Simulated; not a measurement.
Rh3+, configuration [Kr] 4d6 (the NIST ground configuration). All-electron calculation, scalar-relativistic Kohn-Sham, LDA (Slater exchange, VWN5 correlation), spin-polarised, spherical densities, finite nucleus; open shells are filled with parallel spins first (spin-orbit coupling, left out, can overturn this in heavy ions); Fermi nuclear charge, rms radius 4.4945 fm. Program: a radial shooting solver on a logarithmic mesh with Libxc functionals.

Normalised radial functions P(r) = r R(r), r in bohr:

```
   r/bohr * 3d down, o 4s up, + 4p down (the largest magnitude, 1.66, reaches the edge; | marks zero, & curves that meet)
 0.001291                             &o
 0.001479                             &o
 0.001708                             &o
 0.001957                             &o
 0.002261                             &o
  0.00259                             & o
 0.002991                             & o
 0.003454                             & o
 0.003957                             & o
  0.00457                             & o
 0.005236                             &  o
 0.006047                             &  o
 0.006928                             &  o
 0.008001                             &  o
 0.009241                             *+  o
  0.01059                             *+  o
  0.01223                             *+  o
  0.01401                             *+  o
  0.01618                             *+  o
  0.01853                             * + o
   0.0214                             * + o
  0.02472                             *  &
  0.02832                             |* &
  0.03271                             |*o +
  0.03747                             |&  +
  0.04328                             o *  +
  0.04958                           o | *  +
  0.05726                          o  |  *  +
  0.06613                        o    |   * +
  0.07576                       o     |     &
   0.0875                      o      |     + *
   0.1002                      o      |    +    *
   0.1158                       o     |   +       *
   0.1326                         o   | +            *
   0.1532                           o+|                 *
   0.1769                         +   | o                  *
   0.2027                       +     |    o                  *
   0.2341                     +       |       o                 *
   0.2682                   +         |         o                *
   0.3097                   +         |          o               *
   0.3548                     +       |        o                *
   0.4098                        +    |    o                  *
   0.4732                            o+                   *
   0.5422                      o      |    +           *
   0.6262                o            |         + *
   0.7174            o                |        *     +
   0.8285          o                  |     *          +
   0.9492          o                  |  *              +
    1.096            o                | *              +
    1.266                o            |*            +
     1.45                   o         *          +
    1.675                       o     *       +
    1.919                         o   *    +
    2.216                           o *  +
    2.539                            o* +
    2.932                             &+
    3.387                             &
     3.88                             &
    4.481                             &
    5.134                             &
    5.929                             &
    6.793                             &
    7.845                             &
```

3d down: eigenvalue -337.34 eV, 0 radial nodes, <r> = 0.370 bohr, 90 % of the charge inside 0.588 bohr. 4s up: eigenvalue -119.76 eV, 3 radial nodes at r = 0.0412, 0.165, 0.466 bohr, <r> = 0.973 bohr, 90 % of the charge inside 1.41 bohr. 4p down: eigenvalue -84.401 eV, 2 radial nodes at r = 0.147, 0.472 bohr, <r> = 1.06 bohr, 90 % of the charge inside 1.57 bohr.

The calculation behind this took 0.19 s of wall time on one thread (processor not recorded).
